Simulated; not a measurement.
Values are calculated unless marked as measured or tabulated.
Neutral flerovium inside a hard spherical wall (all orbitals vanish at R), configuration held at [Rn] 5f14 6d10 7s2 7p2 and not refilled when levels cross. Code: a radial shooting solver on a logarithmic mesh with Libxc functionals. Model: scalar-relativistic Kohn-Sham, LDA (Slater exchange, Perdew-Wang correlation), spin-polarised, spherical densities, finite nucleus; open shells are filled with parallel spins first (spin-orbit coupling, left out, can overturn this in heavy ions); Fermi nuclear charge, rms radius 6.1 fm (estimated from 0.836 A^(1/3) + 0.57 fm). Eigenvalues in eV for spin up, with the zero of energy where the potential of the charges vanishes at infinity; a dash marks a level that is unbound or too diffuse for the functional's potential to be trusted. A positive occupied level is held by the wall or, in an anion where self-interaction has pushed it up, behind a barrier. The pressure on the wall is -dE/dV.

| R (bohr) | E (hartree) | kinetic (hartree) | e(6p) | e(6d) | e(7s) | e(7p) | e(7d, empty) | e(6f, empty) | pressure (GPa) |
|---|---|---|---|---|---|---|---|---|---|
| free | -49207.4977 | 66161.211 | -77.732 | -17.336 | -15.902 | -3.784 | - | - | 0 |
| 20 | -49207.4977 | 66161.211 | -77.732 | -17.336 | -15.902 | -3.784 | 0.562 | 1.404 | < 0.0001 |
| 15 | -49207.4977 | 66161.211 | -77.731 | -17.335 | -15.901 | -3.783 | 0.792 | 2.199 | < 0.0001 |
| 8 | -49207.4898 | 66161.265 | -77.341 | -16.957 | -15.561 | -3.430 | 3.104 | 6.370 | 0.288 |
| 6 | -49207.4375 | 66161.537 | -76.190 | -15.865 | -14.604 | -2.067 | 7.306 | 10.852 | 4.12 |
| 5 | -49207.3151 | 66162.147 | -74.630 | -14.427 | -13.300 | 0.210 | 12.862 | 15.258 | 20.1 |
| 4 | -49206.8326 | 66164.552 | -70.694 | -10.860 | -9.660 | 6.732 | 26.139 | 23.658 | 138 |
| 3.5 | -49206.0818 | 66168.173 | -66.351 | -6.855 | -5.048 | 14.650 | 40.238 | 31.496 | 432 |
| 2 | -49180.6795 | 66271.416 | -10.146 | 58.516 | 97.071 | 164.92 | 241.91 | 133.13 | 38200 |

Cost: 9 timed runs behind this needed 0.4 to 0.53 s of wall time each (median 0.46 s), on one thread (processor not recorded).
